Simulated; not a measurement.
A further run on (Cl2Al-mu-NCS)2 (Al₂C₂S₂N₂Cl₄).

```yaml
crystal:
  periodic: [false, false, false]
  atoms:
    - {symbol: Al, position_ang: [-0.255615, 1.307570, 0.542047]}
    - {symbol: Cl, position_ang: [-2.063721, 1.694819, 1.524399]}
    - {symbol: Cl, position_ang: [1.177347, 2.822022, 0.349470]}
    - {symbol: N, position_ang: [0.537954, -0.364786, 1.133480]}
    - {symbol: C, position_ang: [1.057479, -0.702359, 2.192238]}
    - {symbol: S, position_ang: [1.713727, -1.128245, 3.528161]}
    - {symbol: Al, position_ang: [0.236370, -1.314271, -0.535075]}
    - {symbol: Cl, position_ang: [-1.219369, -2.804375, -0.323771]}
    - {symbol: Cl, position_ang: [2.032983, -1.737506, -1.523555]}
    - {symbol: N, position_ang: [-0.537833, 0.364632, -1.133594]}
    - {symbol: C, position_ang: [-1.029567, 0.711950, -2.202425]}
    - {symbol: S, position_ang: [-1.649765, 1.150560, -3.551387]}
basis:
  gaussian: {orbitals: def2-SVP, final_grid: {core_spheres: 8, valence_spheres: 7, degree: 23}}
hamiltonian: {xc: {name: B2PLYP}}
output: {forces: true}
```

```sh
$ dft run in.yaml --threads 4 --pin off --events-out ev --progress --plain --max-ram 6963MiB
```

It prints (some lines left out):

```
Functional definition: B2PLYP
1840 factors; integrals over basis functions are off by at most 8.6e-4 eV
mean field evaluation 1: about -89936.2943 eV, gradient 5.2e1 eV
mean field evaluation 2: about -89936.7843 eV, gradient 5.2e1 eV
mean field evaluation 4: about -89942.1277 eV, gradient 1.3e1 eV
mean field evaluation 8: about -89942.6423 eV, gradient 3.9e-1 eV
mean field evaluation 16: about -89942.6428 eV, gradient 1.7e-4 eV
mean field -89942.64280232 eV, -3305.3311576723 hartree, gradient 2.7e-6 eV, S^2 0.000000; 0 other end points of the search recorded, 0 dependent functions left out
44 core orbitals not correlated: weight in the atoms' cores, before any rotation towards them, 1.000 or more for the frozen orbitals, at most 0.000 for the correlated occupied ones
reference -89942.64302661 eV, -3305.3311659150 hartree; 32, 32 occupied and 124, 124 virtual orbitals, 1840 factors
second order -49.60026109 eV of doubles, -0.00000000 eV of singles
Total energy: -89956.03509711 eV, -3305.8233154281 hartree
Atom 0 at    -0.255615     1.307570     0.542047 Å, force    -0.011049     0.046530     0.020291 eV/Å
Atom 1 at    -2.063721     1.694819     1.524399 Å, force    -0.071036     0.034161     0.044700 eV/Å
Atom 2 at     1.177347     2.822022     0.349470 Å, force     0.052270     0.074092    -0.000969 eV/Å
Atom 3 at     0.537954    -0.364786     1.133480 Å, force    -0.223776     0.145276    -0.456194 eV/Å
Atom 4 at     1.057479    -0.702359     2.192238 Å, force     0.105017    -0.068279     0.213800 eV/Å
Atom 5 at     1.713727    -1.128245     3.528161 Å, force     0.182773    -0.119614     0.374752 eV/Å
Atom 6 at     0.236370    -1.314271    -0.535075 Å, force     0.006658    -0.048010    -0.018621 eV/Å
Atom 7 at    -1.219369    -2.804375    -0.323771 Å, force    -0.050520    -0.075164    -0.000266 eV/Å
Atom 8 at     2.032983    -1.737506    -1.523555 Å, force     0.072166    -0.031986    -0.044547 eV/Å
Atom 9 at    -0.537833     0.364632    -1.133594 Å, force     0.211571    -0.149461     0.460637 eV/Å
Atom 10 at    -1.029567     0.711950    -2.202425 Å, force    -0.099579     0.069956    -0.215681 eV/Å
Atom 11 at    -1.649765     1.150560    -3.551387 Å, force    -0.174495     0.122500    -0.377901 eV/Å
Dipole moment:     0.014233     0.004921    -0.005215 e Å
```

Hardware: 4 threads of Arm Neoverse V2 on a shared host. Wall time 19 s, peak host memory 0.87 GiB.

Correlated methods freeze 44 core orbitals.
